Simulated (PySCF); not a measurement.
# Two-dimensional NMR puzzle

Compound of formula C5H6N2. Correlations simulated from computed shifts and couplings:

HSQC (one-bond C–H):
| δH | δC | $^{1}J$(C,H) (Hz) |
| --- | --- | --- |
| 8.11 | 139.6 | 183 |
| 8.09 | 143.8 | 189 |
| 6.96 | 128.6 | 168 |
| 6.73 | 122.0 | 164 |

COSY cross peaks (|J| ≥ 2 Hz):
| δH | δH | abs. J (Hz) | bonds |
| --- | --- | --- | --- |
| 8.11 | 6.73 | 3.0 | 4 |
| 8.09 | 6.96 | 5.2 | 3 |
| 6.96 | 6.73 | 8.9 | 3 |

HMBC (two and three bonds, |J| ≥ 2.5 Hz):
| δH | δC [abs. J in Hz] |
| --- | --- |
| 8.11 | 146.2 [7.7], 143.8 [11.7], 122.0 [4.8] |
| 8.09 | 139.6 [12.8], 128.6 [10.7], 122.0 [7.4] |
| 6.96 | 146.2 [7.7], 143.8 [3.4] |
| 6.73 | 143.8 [7.0], 139.6 [4.8] |

Carbons without hydrogens: δ 146.2.

- coordinates at the PBE0-D3(BJ)/def2-SVP level
- shielding tensors at PBE0/pcSseg-1 (GIAO)
- couplings computed with B3LYP/pcJ-1 (spin–dipole term only in couplings to heteroatoms)
- code: PySCF 2.14
- one conformer, non-relativistic Hamiltonian, averaged over atoms made equivalent by symmetry, fast rotation or ring inversion, gas phase

δ = σ(ref) − σ, references computed at the same level: TMS for $^{1}$H (σ = 31.27 ppm), $^{13}$C (σ = 184.41 ppm).

Exchangeable hydrogens are left out of these lists, and C,H couplings along chains are those of one rotamer, so weak HMBC peaks may be missing or extra.

Question: Assemble the structure.

Answer: SMILES Nc1cccnc1.

Numbering as in the mapped SMILES `[NH2:1][c:2]1[cH:3][cH:4][cH:5][n:6][cH:7]1`. Each H is labelled by its parent atom.

- δC 146.2 is C2, an aromatic carbon bearing nitrogen.
- δC 143.8 is C5, an aromatic CH next to a ring nitrogen (δH 8.09).
- δC 139.6 is C7, an aromatic CH next to a ring nitrogen (δH 8.11).
- δC 128.6 is C4, an aromatic CH (δH 6.96).
- δC 122.0 is C3, an aromatic CH (δH 6.73).
- HMBC from δH 8.11 reaches the proton-free carbon C2.
- HMBC from δH 6.96 reaches the proton-free carbon C2.
- COSY links 8.11–6.73, 8.09–6.96, 6.96–6.73.

The shifts were computed for this structure.

OH and NH positions are those of a molecule without intermolecular hydrogen bonds; in solution they move with solvent, concentration and temperature, and exchange usually removes their couplings. Unscaled 3J(H,H) at this level run about 9 % above measured values. Shifts are as computed. Against solution values, carbons near 30 ppm lie about +2 ppm off and those near 130 ppm about +4 ppm. Of 246 compounds with measured shifts, 49 miss one by over three times the rms of a fit or turn the order of signals round; such compounds aren't used in these exercises.

Wall times with 13 atoms in the input: PBE0/pcSseg-1 NMR shielding, 16 s; B3LYP/pcJ-1 indirect spin-spin coupling, 29 s. They ran on one thread (processor not recorded). Each time covers all that its run computed.
